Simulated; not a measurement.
Results of a calculation; reference values are marked as such.
Q: Spin polarisation of the 4f7 shell in Eu2+. Start: [Xe] 4f(up 3.5, down 3.5); electrons of 4f are moved from spin down to spin up, other shells keep equal spins. Code: a radial shooting solver on a logarithmic mesh with Libxc functionals. Model: non-relativistic Kohn-Sham, LDA (Slater exchange, Perdew-Wang correlation), spin-polarised, spherical densities, point nucleus. Estimate the energy gained and the exchange splitting at a moment of 7 Bohr magnetons.

A: At moment 7 the spin-polarisation energy is -8.555 eV and the 4f exchange splitting 4.868 eV, that is 0.695 eV per Bohr magneton; E = -I m^2/4 would give I = 0.698 eV.

Of two timed runs behind this, the shorter took 0.26 s of wall time and the longer 0.27 s, on one thread (processor not recorded).
